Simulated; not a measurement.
Be(OMe)2 (C2H6BeO2). The state is a singlet with charge 0. Geometry r2SCAN-D4/def2-SVP, basis def2-TZVP.

```xyz
11

Be    0.003    0.006   -0.018
O     0.742   -1.146   -0.304
C     1.465   -2.286   -0.560
H     1.084   -2.815   -1.454
H     1.419   -2.996    0.288
H     2.533   -2.057   -0.742
O    -0.735    1.160    0.264
C    -1.466    2.285    0.565
H    -2.526    2.038    0.767
H    -1.449    3.013   -0.268
H    -1.069    2.798    1.462
```

```csv
run,HOMO (eV),LUMO (eV)
A,-9.08,0.57
B,-6.41,-0.03
C,-7.63,0.02
D,-6.23,-0.67
E,-10.02,0.77
F,-6.10,-0.61
```

Task: The runs used CAM-B3LYP, LDA (SPW92), PBE, PBE0, r2SCAN, ωB97M-V. Estimate which is which.

Result: A CAM-B3LYP (range-separated); B r2SCAN (0 % exact exchange); C PBE0 (25 % exact exchange); D LDA (SPW92) (0 % exact exchange); E ωB97M-V (range-separated); F PBE (0 % exact exchange). Exact exchange lowers occupied and raises empty levels; among semilocal functionals meta-GGAs tend to open the gap a little, and such runs are hard to tell apart. The gap grows from 5.49 eV (PBE) to 10.78 eV (ωB97M-V).

Timing: 6 timed runs behind this (inputs of 11 atoms) took 0.8 to 5.5 s of wall time each (median 1.7 s), on 4 threads of Arm Neoverse V1. Among them: r2SCAN-D4/def2-TZVP single point, 2.6 s; wB97M-V/def2-TZVP single point, 5.5 s. Each time covers all that its run computed. The hosts were shared, so the times are rough. The program was a development build.
